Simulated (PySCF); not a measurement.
Here is a job for PySCF.
```python
from pyscf import gto, scf

mol = gto.M(
    atom='''
C     2.713700    0.698600   -0.028000
O     1.441200    0.345400    0.442900
C     0.729000   -0.461000   -0.462000
C    -0.674200   -0.705200    0.074400
O    -1.477000    0.418400   -0.189000
C    -2.761100    0.311400    0.363700
H     3.333600   -0.190900   -0.204800
H     3.170800    1.313100    0.744300
H     2.650500    1.270100   -0.962500
H     1.245600   -1.427100   -0.591600
H     0.655500    0.032300   -1.442000
H    -1.103600   -1.596600   -0.413400
H    -0.615200   -0.891100    1.156600
H    -3.298600   -0.555900   -0.043400
H    -2.720200    0.214200    1.455800
H    -3.289900    1.224200    0.099100
''',
    basis='pcseg-1',
    charge=0,
    spin=2,
    verbose=4,
)

mf = scf.UHF(mol)
mf = mf.density_fit(auxbasis='def2-universal-jkfit')
mf.kernel()
```

Predict the Mulliken (on the basis functions themselves) charges in atom order from DF-HF/pcseg-1 (PySCF).

C1 0.07, O2 -0.49, C3 0.31, C4 0.31, O5 -0.49, C6 0.07, H7 0.10, H8 0.13, H9 0.10, H10 -0.24, H11 0.02, H12 -0.24, H13 0.02, H14 0.10, H15 0.10, H16 0.13

Estimate the HOMO energy that DF-HF/pcseg-1 returns for this input.

-0.67 eV

Predict the total energy from DF-HF/pcseg-1.

-306.5472 Eh

The molecule is 1,2-dimethoxyethane, whose ground state is a closed-shell singlet. The input sets a triplet, an excited state, and the HOMO is its highest occupied spin-up orbital. These values belong to the triplet solution on which the SCF converged, which isn't shown to be the lowest triplet. Low excited states of saturated ethers are Rydberg-like, and pcseg-1 has no diffuse functions to describe them, so the HOMO energy and the charges depend strongly on this basis.
